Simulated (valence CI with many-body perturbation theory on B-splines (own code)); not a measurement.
# Forbidden lines of Ts³⁴⁺

Computed by configuration interaction combined with many-body perturbation theory (CI+MBPT): five valence electrons over a frozen Dirac-Fock core [Xe] 4f14 5d10, a basis of 7 s, 7 p, 7 d, 7 f, 4 g, 2 h functions for each j, with the one-electron correlation potential Σ1, the two-electron term Σ2, the three-electron term Σ3, Breit, model QED; selected CI, second order for the rest, scaled by the run's own slope (own B-spline code, finite nucleus).

No measured spectrum was set against this ion. As an estimate, large intervals hold to a few tenths of a per cent, small ones and those within an open d or f shell to about a per cent. Among the levels kept, up to 890 cm⁻¹ of a level comes from second order outside the variational space, and about a tenth of that is noise between levels of different J, which matters for small intervals. The start configuration was taken from a lighter ion of the sequence.

Lines 1 to 50 of 120 in falling wavelength, among levels below 346520 cm⁻¹, chosen from the decays that carry over 1 % of a level's rate. Wavelengths and rates use the calculated energies. Weak lines are less certain than strong ones. Lines between different terms over intervals too small for the method are left out, as are lines whose strength nearly cancels.

Levels are named by their leading jj configuration (3d3/2^4 stands for four electrons in 3d with j = 3/2), which in mixed levels can hold well under half, so a name can repeat and another be missing. Letters in brackets count levels of one name in rising energy.

| λ vac (Å) | Upper | Lower | Type | A (s⁻¹) | Branch % |
| --- | --- | --- | --- | --- | --- |
| 76750 | (5f5/2^3 5f7/2^2) J=21/2 | (5f5/2^3 5f7/2^2) J=19/2 | M1 | 1.85e-02 | 100.0 |
| 28770 | (5f5/2^4 5f7/2) J=13/2 | (5f5/2^4 5f7/2) J=11/2 [a] | M1 | 5.70e-01 | 5.3 |
| 16870 | (5f5/2^3 5f7/2^2) J=17/2 [b] | (5f5/2^3 5f7/2^2) J=15/2 [b] | M1 | 1.75e+00 | 27.4 |
| 16460 | (5f5/2^4 5f7/2) J=11/2 [a] | (5f5/2^4 5f7/2) J=9/2 [a] | M1 | 3.94e+00 | 100.0 |
| 12400 | (5f5/2^4 5f7/2) J=1/2 | (5f5/2^4 5f7/2) J=3/2 [a] | M1 | 2.57e+01 | 82.5 |
| 11060 | (5f5/2^4 5f7/2) J=3/2 [b] | (5f5/2^4 5f7/2) J=5/2 [b] | M1 | 7.58e+00 | 1.7 |
| 9620 | (5f5/2^4 5f7/2) J=13/2 | (5f5/2^4 5f7/2) J=15/2 | M1 | 1.01e+01 | 94.7 |
| 9300 | (5f5/2^4 5f7/2) J=9/2 [b] | (5f5/2^4 5f7/2) J=7/2 [b] | M1 | 2.22e+01 | 5.8 |
| 7998 | (5f5/2^4 5f7/2) J=11/2 [b] | (5f5/2^4 5f7/2) J=9/2 [b] | M1 | 2.06e+01 | 11.7 |
| 6714 | (5f5/2^4 6s) J=9/2 | (5f5/2^4 6s) J=7/2 | M1 | 9.98e+01 | 43.0 |
| 6712 | (5f5/2^3 5f7/2^2) J=19/2 | (5f5/2^3 5f7/2^2) J=17/2 [a] | M1 | 4.68e+01 | 97.5 |
| 5866 | (5f5/2^4 5f7/2) J=5/2 [b] | (5f5/2^4 5f7/2) J=7/2 [b] | M1 | 4.96e+01 | 2.0 |
| 5582 | (5f5/2^3 5f7/2^2) J=17/2 [b] | (5f5/2^3 5f7/2^2) J=17/2 [a] | M1 | 1.53e+00 | 23.8 |
| 5401 | (5f5/2^4 5f7/2) J=9/2 [b] | (5f5/2^4 5f7/2) J=11/2 [a] | M1 | 2.30e+01 | 6.1 |
| 4992 | (5f5/2^3 5f7/2^2) J=7/2 [b] | (5f5/2^3 5f7/2^2) J=5/2 [a] | M1 | 1.55e+02 | 1.1 |
| 4124 | (5f5/2^4 5f7/2) J=9/2 [a] | (5f5/2^4 5f7/2) J=7/2 [a] | M1 | 3.54e+02 | 99.2 |
| 4067 | (5f5/2^4 5f7/2) J=9/2 [b] | (5f5/2^4 5f7/2) J=9/2 [a] | M1 | 3.27e+01 | 8.6 |
| 3842 | (5f5/2^3 5f7/2^2) J=17/2 [b] | (5f5/2^3 5f7/2^2) J=15/2 [a] | M1 | 2.12e+00 | 33.0 |
| 3675 | (5f5/2^3 5f7/2^2) J=13/2 [c] | (5f5/2^3 5f7/2^2) J=11/2 [a] | M1 | 1.77e+02 | 3.0 |
| 3631 | (5f5/2^4 5f7/2) J=11/2 [b] | (5f5/2^4 5f7/2) J=13/2 | M1 | 7.66e+01 | 43.7 |
| 3303 | (5f5/2^3 5f7/2^2) J=9/2 [c] | (5f5/2^3 5f7/2^2) J=9/2 [a] | M1 | 1.59e+02 | 1.4 |
| 3224 | (5f5/2^4 5f7/2) J=11/2 [b] | (5f5/2^4 5f7/2) J=11/2 [a] | M1 | 3.38e+01 | 19.2 |
| 3065 | (5f5/2^4 5f7/2) J=7/2 [b] | (5f5/2^4 5f7/2) J=5/2 [a] | M1 | 6.46e+02 | 43.4 |
| 2696 | (5f5/2^4 5f7/2) J=11/2 [b] | (5f5/2^4 5f7/2) J=9/2 [a] | M1 | 4.24e+01 | 24.2 |
| 2625 | (5f5/2^4 5f7/2) J=7/2 [b] | (5f5/2^4 5f7/2) J=7/2 [a] | M1 | 3.50e+02 | 23.5 |
| 2292 | (5f5/2^3 5f7/2^2) J=13/2 [a] | (5f5/2^4 5f7/2) J=11/2 [b] | M1 | 1.76e+02 | 1.3 |
| 2171 | (5f5/2^4 5f7/2) J=5/2 [b] | (5f5/2^4 5f7/2) J=3/2 [a] | M1 | 4.16e+02 | 17.1 |
| 2126 | (5f5/2^4 5f7/2) J=3/2 [b] | (5f5/2^4 5f7/2) J=1/2 | M1 | 3.86e+01 | 8.6 |
| 2047 | (5f5/2^4 5f7/2) J=9/2 [b] | (5f5/2^4 5f7/2) J=7/2 [a] | M1 | 2.83e+02 | 74.6 |
| 2013 | (5f5/2^4 5f7/2) J=5/2 [b] | (5f5/2^4 5f7/2) J=5/2 [a] | M1 | 3.01e+02 | 12.4 |
| 2008 | (5f5/2^4 5f7/2) J=7/2 [c] | (5f5/2^4 5f7/2) J=5/2 [b] | M1 | 3.80e+02 | 16.1 |
| 1913 | (5f5/2^3 5f7/2^2) J=11/2 [a] | (5f5/2^4 5f7/2) J=9/2 [b] | M1 | 3.92e+02 | 2.4 |
| 1831 | (5f5/2^3 5f7/2^2) J=9/2 [b] | (5f5/2^4 5f7/2) J=11/2 [b] | M1 | 5.26e+02 | 3.1 |
| 1815 | (5f5/2^4 5f7/2) J=3/2 [b] | (5f5/2^4 5f7/2) J=3/2 [a] | M1 | 6.46e+01 | 14.4 |
| 1814 | (5f5/2^4 5f7/2) J=5/2 [b] | (5f5/2^4 5f7/2) J=7/2 [a] | M1 | 2.30e+02 | 9.4 |
| 1787 | (5f5/2^3 5f7/2^2) J=3/2 [b] | (5f5/2^4 5f7/2) J=3/2 [b] | M1 | 1.39e+03 | 12.6 |
| 1783 | (5f5/2^4 5f7/2) J=7/2 [c] | (5f5/2^4 5f7/2) J=9/2 [b] | M1 | 2.67e+02 | 11.3 |
| 1763 | (5f5/2^3 5f7/2^2) J=5/2 [b] | (5f5/2^4 5f7/2) J=5/2 [b] | M1 | 9.61e+02 | 3.9 |
| 1703 | (5f5/2^4 5f7/2) J=3/2 [b] | (5f5/2^4 5f7/2) J=5/2 [a] | M1 | 5.55e+01 | 12.4 |
| 1595 | (5f5/2^3 5f7/2^2) J=7/2 [a] | (5f5/2^4 5f7/2) J=7/2 [b] | M1 | 2.42e+03 | 9.2 |
| 1576 | (5f5/2^3 5f7/2^2) J=11/2 [b] | (5f5/2^4 5f7/2) J=11/2 [b] | M1 | 1.35e+02 | 2.0 |
| 1538 | (5f5/2^3 5f7/2^2) J=3/2 [b] | (5f5/2^4 5f7/2) J=5/2 [b] | M1 | 1.99e+03 | 18.1 |
| 1525 | (5f5/2^3 5f7/2^2) J=7/2 [b] | (5f5/2^4 5f7/2) J=9/2 [b] | M1 | 2.18e+02 | 1.5 |
| 1521 | (5f5/2^3 5f7/2 6s) J=1/2 [a] | (5f5/2^4 6s) J=3/2 | M1 | 6.85e+03 | 35.6 |
| 1498 | (5f5/2^3 5f7/2^2) J=9/2 [a] | (5f5/2^4 5f7/2) J=9/2 [a] | M1 | 2.56e+03 | 7.8 |
| 1490 | (5f5/2^3 5f7/2^2) J=9/2 [b] | (5f5/2^4 5f7/2) J=9/2 [b] | M1 | 4.94e+03 | 29.4 |
| 1488 | (5f5/2^3 5f7/2^2) J=15/2 [a] | (5f5/2^4 5f7/2) J=13/2 | M1 | 1.73e+03 | 11.7 |
| 1462 | (5f5/2^3 5f7/2^2) J=11/2 [c] | (5f5/2^4 5f7/2) J=11/2 [b] | M1 | 7.98e+03 | 62.3 |
| 1445 | (5f5/2^3 5f7/2 6s) J=11/2 [a] | (5f5/2^4 6s) J=9/2 | M1 | 1.37e+04 | 59.1 |
| 1444 | (5f5/2^3 5f7/2 6s) J=9/2 [a] | (5f5/2^4 6s) J=9/2 | M1 | 9.61e+02 | 2.0 |

Time and hardware: the calculation behind this needed 22 min (wall time) on one thread of Intel Xeon at 2.3 GHz. The host was shared with other jobs.
